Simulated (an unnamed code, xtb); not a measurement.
One start, two levels: C2H9NSi (intended: SMILES C[C@H](N)[SiH3]), bond Si4-H12 stretched by 1.4 A.

```xyz
13

C      1.0939    -1.0751     0.3218
C      0.1404     0.1191     0.3704
N     -1.0875    -0.2434     1.0757
Si    -0.2739     0.6766    -1.3766
H      0.6149    -1.9371    -0.1908
H      1.3695    -1.3824     1.3529
H      2.0263    -0.8025    -0.2176
H      0.6409     0.9626     0.8959
H     -1.6860     0.6114     1.1524
H     -0.8378    -0.5043     2.0575
H     -0.9368    -0.4203    -2.0975
H     -2.0272     2.9465    -1.2654
H      0.9632     1.0489    -2.0790
```
Charge 0, spin multiplicity 1.

With GFN2-xTB in xtb the first stationary point (minimum) lies 307.9 kJ/mol below the start; the intended bonds are there; point group C1.

What does B3LYP (VWN5)-D3(BJ)/def2-TZVP, restricted (unnamed code) give from the same start?

The same connectivity: the first stationary point (minimum) lies 350.4 kJ/mol below the start; the intended bonds are there; point group C1.
Distances (Å): C1–C2 1.528, C1–H5 1.092, C1–H6 1.095, C1–H7 1.092, C2–N3 1.472, C2–Si4 1.895, C2–H8 1.103, N3–H9 1.013, N3–H10 1.015, Si4–H11 1.482, Si4–H12 1.486, Si4–H13 1.485; angles (°): C2–C1–H5 110.8, C2–C1–H6 110.6, C2–C1–H7 111.4, H5–C1–H6 107.7, H5–C1–H7 108.6, H6–C1–H7 107.5, C1–C2–N3 109.3, C1–C2–Si4 111.3, C1–C2–H8 107.8, N3–C2–Si4 108.1, N3–C2–H8 112.7, Si4–C2–H8 107.7, C2–N3–H9 111.5, C2–N3–H10 110.7 (the first ones only). B3LYP (VWN5)-D3(BJ): Another start of this set ends 181.9 kJ/mol lower at this level (C[SiH](C)N; Cs). Bonds are judged by distance (1.2 times the sum of covalent radii, 1.32 for bridging hydrogen, 1.5 where pieces are held stiffly; atoms across a flat four-ring of two O, N, S or halogen bridges, and doubly bridged s-block atoms, are not joined).
